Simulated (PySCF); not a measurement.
This PySCF input asks for the NMR shieldings of `C=CC#C[C](=C)[GeH2][S]C`, C7H10GeS; the geometry comes from GFN2-xTB.

```python
import basis_set_exchange as bse
import numpy as np
from pyscf import gto, dft
from pyscf.prop import nmr

atoms = """
C    -1.902756    0.547780    3.134534
C    -2.024665   -0.425476    2.235485
C    -1.461473   -0.359967    0.948843
C    -1.008457   -0.343014   -0.173867
C    -0.404988   -0.253109   -1.438027
C    -0.761447   -1.020897   -2.469176
Ge    1.070962    1.064175   -1.597812
S     2.979542    0.216580   -0.858099
C     2.457903   -0.206705    0.839658
H    -1.359226    1.452180    2.915628
H    -2.347978    0.471941    4.111510
H    -2.577794   -1.329976    2.461435
H    -0.267598   -0.927605   -3.423723
H    -1.551423   -1.752874   -2.394752
H     0.731665    2.297691   -0.779162
H     1.299281    1.455642   -3.036604
H     2.106524    0.683348    1.354119
H     3.336567   -0.600474    1.338956
H     1.675558   -0.959989    0.812426
"""
names = dict.fromkeys(["C", "Ge", "S", "H"], "pcSseg-1")
basis = {el: gto.basis.parse(bse.get_basis(n, elements=[el], fmt="nwchem")) for el, n in names.items()}
mol = gto.M(atom=atoms, basis=basis, charge=0, verbose=0)
mf = dft.RKS(mol, xc="PBE0")
mf.grids.level = 2
mf.grids.alignment = dft.numint.BLKSIZE   # the property module wants whole blocks of grid points
mf.conv_tol = 1e-9
mf.kernel()

calc = nmr.RKS(mf)   # GIAO
C = mf.mo_coeff
Co = C[:, mf.mo_occ > 0]
resp = mf.gen_response(singlet=True, hermi=2)
def vind(x):   # induced exchange potential for any number of trial vectors
    d = np.einsum("pi,xij,qj->xpq", C, 2 * x.reshape(-1, C.shape[1], Co.shape[1]), Co, optimize=True)
    return np.einsum("xpq,pi,qj->xij", resp(d - d.transpose(0, 2, 1)), C, Co, optimize=True).ravel()
mo1, _ = nmr.rhf.solve_mo1(calc, with_cphf=vind)
sigma = calc.kernel(mo1)
for i, s in enumerate(sigma):   # ppm
    w = np.linalg.eigvalsh((s + s.T) / 2)
    print("%2d %-2s iso %8.1f  s11 %8.1f  s22 %8.1f  s33 %8.1f" % (i, mol.atom_pure_symbol(i), w.mean(), *w))
```

Q: What are the results?

A: 
```
 0 C  iso     49.7  s11    -72.2  s22     57.3  s33    164.0
 1 C  iso     61.6  s11    -51.3  s22     72.3  s33    163.7
 2 C  iso     80.4  s11     18.8  s22     20.0  s33    202.4
 3 C  iso     85.3  s11      6.4  s22     18.6  s33    230.8
 4 C  iso     49.8  s11    -60.3  s22     44.2  s33    165.3
 5 C  iso     41.1  s11    -81.9  s22     50.1  s33    155.0
 6 Ge iso   1397.5  s11   1300.4  s22   1413.8  s33   1478.3
 7 S  iso    665.2  s11    570.9  s22    639.9  s33    785.0
 8 C  iso    171.3  s11    162.1  s22    164.1  s33    187.6
 9 H  iso     25.6  s11     22.0  s22     25.1  s33     29.8
10 H  iso     25.8  s11     23.0  s22     25.5  s33     29.0
11 H  iso     25.4  s11     22.5  s22     26.1  s33     27.5
12 H  iso     25.5  s11     21.1  s22     23.9  s33     31.6
13 H  iso     25.1  s11     21.1  s22     24.2  s33     29.9
14 H  iso     26.5  s11     20.4  s22     21.9  s33     37.2
15 H  iso     26.8  s11     20.3  s22     21.5  s33     38.6
16 H  iso     29.6  s11     25.2  s22     27.0  s33     36.5
17 H  iso     29.7  s11     23.6  s22     26.8  s33     38.5
18 H  iso     29.1  s11     23.0  s22     28.1  s33     36.2
```

These numbers come from an equivalent density-fitted implementation of the same equations, which agrees with the script to about 0.01 ppm for H and up to a few tenths of a ppm for heavy atoms, so last digits may differ.

Relativistic effects, spin–orbit coupling among them, are left out; they matter for Ge and for the light atoms bonded to it.

Size and cost of the density-fitted run: 234 basis functions, 110 s wall time on 1 thread of an Arm Neoverse N1, shared host; peak memory 1 GiB.
